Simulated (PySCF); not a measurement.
Geometry (Å), X unknown:
| atom | x | y | z |
| --- | --- | --- | --- |
| X1 | 0.92 | 0.92 | -0.05 |
| C2 | 2.91 | 0.91 | -0.14 |
| N3 | 4.07 | 0.83 | -0.20 |
| C4 | 0.93 | 2.92 | -0.07 |
| N5 | 0.86 | 4.08 | -0.09 |
| C6 | -1.04 | 1.07 | 0.04 |
| N7 | -2.19 | 1.25 | 0.09 |
| C8 | -3.56 | 1.58 | 0.15 |
| H9 | -3.66 | 2.67 | 0.21 |
| H10 | -4.02 | 1.12 | 1.03 |
| H11 | -4.07 | 1.22 | -0.75 |
| C12 | 1.05 | -1.05 | -0.03 |
| N13 | 1.24 | -2.19 | -0.03 |
| C14 | 1.57 | -3.56 | -0.03 |
| H15 | 2.66 | -3.67 | -0.06 |
| H16 | 1.12 | -4.05 | -0.91 |
| H17 | 1.18 | -4.04 | 0.89 |

Total charge 0, multiplicity 1, PBE0-D3(BJ)/def2-SVP geometry.

GIAO shieldings of the other atoms, PBE0, x2c-TZVPall-2c with free s on X and pcSseg-1 elsewhere, two-component X2C with screened spin–orbit coupling, gas phase (PySCF).

```csv
atoms,spin-free (ppm),with spin–orbit (ppm)
N3/N5,-91.9,-91.8
N7/N13,92.4,90.1
C2/C4,52.8,73.5
C6/C12,31.3,45.2
C8/C14,156.7,157.0
H9/H10/H11/H15/H16/H17,27.88,27.91
```

The difference holds spin–orbit coupling.

What is X, and roughly what is its own shielding with spin–orbit coupling?

Answers

X is platinum (Pt); σ = 8025 ppm at X1. The compound is cis-Pt(CN)2(CNMe)2, C₆H₆N₄Pt.

Timing: of two timed runs behind this (inputs of 17 atoms), the shorter took 4.7 min of wall time and the longer 19 min, on one thread of Arm Neoverse V1. The hosts were shared with other jobs.
